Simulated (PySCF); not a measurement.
Molfile (atoms numbered from 1):
```
CH6BBrClP
     RDKit          3D

 11 10  0  0  0  0  0  0  0  0999 V2000
    1.3999    0.1412    0.3391 P   0  0  0  0  0  0  0  0  0  0  0  0
   -0.2892    0.4482   -0.6312 B   0  0  2  0  0  0  0  0  0  0  0  0
   -0.6831    2.3882   -0.2142 Br  0  0  0  0  0  0  0  0  0  0  0  0
   -1.4087   -0.5286   -0.0309 C   0  0  0  0  0  0  0  0  0  0  0  0
   -0.7822   -2.2264    0.0284 Cl  0  0  0  0  0  0  0  0  0  0  0  0
    2.3853    1.1114    0.0527 H   0  0  0  0  0  0  0  0  0  0  0  0
    2.1092   -1.0674    0.1490 H   0  0  0  0  0  0  0  0  0  0  0  0
    1.3237    0.2210    1.7492 H   0  0  0  0  0  0  0  0  0  0  0  0
    0.0045    0.2835   -1.7983 H   0  0  0  0  0  0  0  0  0  0  0  0
   -2.3092   -0.5408   -0.6607 H   0  0  0  0  0  0  0  0  0  0  0  0
   -1.7138   -0.2745    0.9942 H   0  0  0  0  0  0  0  0  0  0  0  0
  1  2  1  0
  2  3  1  0
  2  4  1  0
  4  5  1  0
  1  6  1  0
  1  7  1  0
  1  8  1  0
  2  9  1  6
  4 10  1  0
  4 11  1  0
M  CHG  2   1   1   2  -1
M  END
```

Geometry: PBE0-D3(BJ)/def2-SVP; GIAO absolute shieldings from PySCF, gas phase, non-relativistic, averaged over equivalent atoms.

At B97-D/pcSseg-1 (153 basis functions, 18 s wall time on 1 thread of an Arm Neoverse V2, shared host):
```json
{"atoms": "P1", "σ (ppm)": "441.3"}
{"atoms": "B2", "σ (ppm)": "113.5"}
{"atoms": "Br3", "σ (ppm)": "2615.3"}
{"atoms": "C4", "σ (ppm)": "134.7"}
{"atoms": "Cl5", "σ (ppm)": "844.9"}
{"atoms": "H6/H7/H8", "σ (ppm)": "27.06"}
{"atoms": "H9", "σ (ppm)": "27.86"}
{"atoms": "H10", "σ (ppm)": "28.01"}
{"atoms": "H11", "σ (ppm)": "28.60"}
```

Problem. Estimate the result of repeating the calculation with B3LYP/pcSseg-1.

Solution. 
| atoms | σ at B3LYP/pcSseg-1 | change |
| --- | --- | --- |
| P1 | 435.2 | -6.1 |
| B2 | 113.2 | -0.3 |
| Br3 | 2664.5 | +49.2 |
| C4 | 134.7 | +0.0 |
| Cl5 | 862.4 | +17.5 |
| H6/H7/H8 | 27.12 | +0.06 |
| H9 | 27.92 | +0.06 |
| H10 | 28.01 | +0.00 |
| H11 | 28.65 | +0.05 |

The largest change is at Br3 (bromine bonded to B). Cost: 153 basis functions, 15 s wall time on 1 thread of an Arm Neoverse V2, shared host.

Relativistic effects, spin–orbit coupling among them, are left out; they matter for Br and for the light atoms bonded to it. A carbon bonded to boron is broadened by the quadrupolar boron nucleus and is often missing from a measured spectrum. Carbons that carry Cl, above all several Cl atoms, come out too deshielded, partly because spin–orbit coupling is missing.
